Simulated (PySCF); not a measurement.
What moves σ(N)?

GIAO PBE0/pcSseg-1 on GFN2-xTB geometries (PySCF 2.14.0 with density-fitted response routines, gas phase, non-relativistic):

| SMILES | HOMO–LUMO gap (eV) | σ(N) (ppm) |
| --- | --- | --- |
| NC(=O)[Si@H]1CC[SiH2]O1 | 6.79 | 136.9 |
| C/N=C/[Si@H]1CC[SiH2]O1 | 6.27 | -184.9 |
| C=N[Si@H]1CC[SiH2]O1 | 6.17 | -164.1 |
| CN(C)[Si@H]1CC[SiH2]O1 | 7.01 | 236.3 |
| NC[Si@H]1CC[SiH2]O1 | 6.73 | 251.2 |

Q: Fit σ(N) as a line in the HOMO–LUMO gap. How well does it hold?

A: σ = -3644.5 + 561.0 x, with x in eV; correlation +0.94, rms deviation 65.7 ppm, largest 119.8 ppm at `NC[Si@H]1CC[SiH2]O1`. A larger gap weakens the paramagnetic term, which raises σ.

Q: A further member, `CN(C)C(=O)[Si@H]1CC[SiH2]O1`, has x = 6.63. What does the line predict, and what does the calculation give?

A: The line gives 74.9 ppm; the calculation 126.0 ppm, a difference of 51.1 ppm, within the usual scatter of the fit.

Run times: 6 timed runs behind this (PBE0/pcSseg-1 NMR shielding; inputs of 16 to 23 atoms) took 47 to 82 s of wall time each (median 71 s), on one thread of various Arm Neoverse and Intel Xeon processors. The hosts were shared with other jobs.
